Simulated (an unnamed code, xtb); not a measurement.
One start relaxed at several levels (xtb for GFN2-xTB, else the unnamed code in def2-TZVP; correlated levels with the program's default frozen cores; the unnamed code runs restricted): C2H7FSi (intended: SMILES C[SiH](C)F), positions of C1 and Si2 exchanged.

```xyz
11

C     -0.7255    -0.0108     0.1154
Si     0.5216    -1.0853     0.9954
C      0.1506     1.0624    -1.1355
F     -1.5173     0.9666     1.2383
H      1.2626    -0.4428     1.5140
H      1.0423    -1.7280     0.2561
H      0.0005    -1.7233     1.7384
H     -1.7067    -0.8627    -0.5724
H      0.8915     1.7048    -0.6170
H     -0.5910     1.7003    -1.6586
H      0.6714     0.4188    -1.8740
```
Charge 0, spin multiplicity 1.

MP2 started from a stationary point reached with PBE0/def2-TZVP. Bonds are judged by distance (1.2 times the sum of covalent radii, 1.32 for bridging hydrogen, 1.5 where pieces are held stiffly; atoms across a flat four-ring of two O, N, S or halogen bridges, and doubly bridged s-block atoms, are not joined).

```
level     first stationary point  lowering from it (kcal/mol)  final structure  point group  C–C bonds (Å)  C–F bonds (Å)  C–Si bonds (Å)  lowest mode (cm⁻¹)  rough cost (core-s, shared machine)
--------  ----------------------  ---------------------------  ---------------  -----------  -------------  -------------  --------------  ------------------  -----------------------------------
GFN2-xTB                 minimum                          0.0  C[C@H](F)[SiH3]           C1          1.519          1.396           1.923                  99                                    -
PBE                      minimum                          0.0  C[C@H](F)[SiH3]           C1          1.517          1.425           1.915                 129                                  200
PBE0                     minimum                          0.0  C[C@H](F)[SiH3]           C1          1.510          1.402           1.903                 131                                  400
MP2                      minimum                          0.0  C[C@H](F)[SiH3]           C1          1.513          1.412           1.901                 142      1000 (from a pre-relaxed start)
```

GFN2-xTB: Another start of this set ends 38.3 kcal/mol lower at this level (the intended structure, SMILES C[SiH](C)F; Cs).
PBE: Another start of this set ends 65.3 kcal/mol lower at this level (the intended structure, SMILES C[SiH](C)F; Cs).
PBE0: Another start of this set ends 67.4 kcal/mol lower at this level (the intended structure, SMILES C[SiH](C)F; Cs).
MP2: Another start of this set ends 72.2 kcal/mol lower at this level (the intended structure, SMILES C[SiH](C)F; Cs).
